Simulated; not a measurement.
Program: an electronic-structure code. Geometries: PBE0-D4/def2-TZVP. ΔE: electronic, gas phase. CCSD(T)/CBS adds triple-zeta CCSD(T) − MP2 to the extrapolated MP2 energy (def2 sets, frozen cores). Functionals use def2-TZVPP. B3LYP here is the variant with VWN-RPA as its local correlation; programs differ in this. def2 core potentials past Kr. For In outer-core shells are correlated without core-valence functions, which leaves a few kJ/mol of doubt a bond. One conformer a species, not always the lowest.

Reaction (formal exchange of groups at the Si–C bond): `FC(Cl)C[SiH3]` + `[F][InH2]` → `[F][InH][SiH3]` + `CC(F)Cl`

Task: Is it downhill or uphill in electronic energy at CCSD(T)/CBS, and by how much? (Best estimate.)

Result: The calculation gave: Downhill: ΔE = -11.1 kcal/mol.

Task: What do these levels give: PBE-D4, r2SCAN, B3LYP, CCSD(T)/def2-TZVPP, HF/def2-QZVPP, SCS-MP2/def2-QZVPP? (Estimate.)

Result: The calculation gave: PBE-D4 -12.6, r2SCAN -11.6, B3LYP -12.6, CCSD(T)/def2-TZVPP -10.4, HF/def2-QZVPP -10.7, SCS-MP2/def2-QZVPP -10.4 kcal/mol.

Largest T1 diagnostic among the species: 0.016.

The D4 term adds +1.3 kcal/mol with B3LYP and +0.7 kcal/mol with PBE0; it sums over pairs of atoms, weighted by their polarisabilities, and B3LYP, whose exchange is more repulsive, gets the larger term.

Wall times of runs on species here (4 to 11 atoms): PBE-D4/def2-TZVPP single point (4 runs), 0.9 to 2.8 s each on 2 to 4 threads; PBE0-D4/def2-TZVP vibrational analysis (3 runs), 18 to 86 s each on 2 threads. The processor was Arm Neoverse V1 (where recorded). Some hosts were shared with other jobs. The program was a development build.
